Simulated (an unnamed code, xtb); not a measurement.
One start relaxed at several levels (xtb for GFN2-xTB, else the unnamed code in def2-TZVP; the unnamed code runs restricted): [H5O4Si]+ (intended: SMILES O[Si](O)(O)[OH2+]), positions of Si2 and O3 exchanged.

```xyz
10

O      0.8579     1.3754     0.6243
Si     0.8400    -0.7271    -1.1710
O      0.0731     0.2653    -0.1901
O     -1.4216     0.6918    -0.5102
O     -0.3064    -1.0550     1.0132
H      1.7811     1.3979     0.8744
H      1.2066    -0.5538    -2.0338
H     -1.7432     1.5418    -0.8047
H     -1.1474    -0.9753     1.4862
H     -0.1402    -1.9611     0.7118
```
Charge +1, spin multiplicity 1.

Bonds are judged by distance (1.2 times the sum of covalent radii, 1.32 for bridging hydrogen, 1.5 where pieces are held stiffly; atoms across a flat four-ring of two O, N, S or halogen bridges, and doubly bridged s-block atoms, are not joined).

```tsv
level	first stationary point	lowering from it (kcal/mol)	final structure	point group	O–O bonds (Å)	O–Si bonds (Å)	O–H bonds (Å)	lowest mode (cm⁻¹)	rough cost (core-s, shared machine)
GFN2-xTB	minimum	0.0	OO[Si@H](O)[OH2+]	C1	1.415	1.584 to 1.826	0.956 to 0.972	21	-
PBE	minimum	0.0	lost O–Si, Si–O, O–H; formed O–O, Si–H, O–O (bonds: 4 H–O, 1 H–Si, 2 O–O, 2 O–Si)	C1	1.432 to 1.462	1.951 to 2.032	0.977 to 0.988	41	400
PBE0	minimum	0.0	lost O–Si, Si–O, O–H; formed O–O, Si–H, O–O (bonds: 4 H–O, 1 H–Si, 2 O–O, 2 O–Si)	C1	1.395 to 1.407	1.922 to 2.029	0.967 to 0.974	60	600
```

GFN2-xTB: Another start of this set ends 87.9 kcal/mol lower at this level (the intended structure, SMILES O[Si](O)(O)[OH2+]; C1).
PBE: Another start of this set ends 238.9 kcal/mol lower at this level (the intended structure, SMILES O[Si](O)(O)[OH2+]; C1).
PBE0: Another start of this set ends 256.0 kcal/mol lower at this level (the intended structure, SMILES O[Si](O)(O)[OH2+]; C1).
